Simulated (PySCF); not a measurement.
Constitutional and geometric isomers with formula CH6N2Si. Gas-phase values, no solvent. One relaxed conformer stands for each flexible species; it need not be the lowest. Strings in code marks are SMILES.

Computed with PBE0-D4/def2-TZVP (PySCF 2.14.0). Excitations are Tamm–Dancoff values on a coarser integration grid. The basis has no diffuse functions, so Rydberg states are missing or too high.

```tsv
species	S1 excitation (TDA) (eV)	S1 oscillator strength	S1–T1 gap (TDA) (eV)
`N/C=[SiH]\N`	4.24	0.168	2.79
`N(=C)[SiH2]N`	4.11	0.000	0.68
`C1N[SiH2]N1`	5.09	0.001	0.26
```
